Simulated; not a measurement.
Np3+, 90 electrons, occupied as [Rn] 5f4. Calculated with a radial shooting solver on a logarithmic mesh with Libxc functionals: scalar-relativistic Kohn-Sham, PBEsol, spin-polarised, spherical densities, point nucleus; open shells are filled with parallel spins first (spin-orbit coupling, left out, can overturn this in heavy ions).

Normalised radial functions P(r) = r R(r), r in bohr:

r          5d down  6s down    6d up
0.0009926   0.0000   0.0692   0.0000
0.001566    0.0001   0.0902   0.0000
0.002471    0.0003   0.1125   0.0001
0.00393     0.0010   0.1301   0.0003
0.0062      0.0034   0.1292   0.0011
0.009782    0.0108   0.0897   0.0035
0.01543     0.0330  -0.0065   0.0107
0.02435     0.0926  -0.1391   0.0299
0.03842     0.2235  -0.1953   0.0721
0.06062     0.4178  -0.0165   0.1346
0.0964      0.4742   0.2657   0.1514
0.1521      0.0178   0.0589   0.0019
0.24       -0.6594  -0.3870  -0.2120
0.3786     -0.2728   0.1445  -0.0638
0.5974      0.9787   0.4988   0.3202
0.9425      1.1322  -0.5800   0.1331
1.487       0.4018  -0.9637  -0.5038
2.365       0.0431  -0.3410  -0.7113
3.731       0.0010  -0.0308  -0.3618
5.887       0.0000  -0.0004  -0.0609

5d down: eigenvalue -126.30 eV, 2 radial nodes at r = 0.154, 0.419 bohr, <r> = 0.861 bohr, 90 % of the charge inside 1.25 bohr. 6s down: eigenvalue -71.715 eV, 5 radial nodes at r = 0.0151, 0.0621, 0.160, 0.352, 0.761 bohr, <r> = 1.44 bohr, 90 % of the charge inside 2.04 bohr. 6d up (empty): eigenvalue -22.908 eV, 3 radial nodes at r = 0.153, 0.407, 1.04 bohr, <r> = 2.47 bohr, 90 % of the charge inside 3.63 bohr.

The run behind this took 0.41 s of wall time on one thread (processor not recorded).
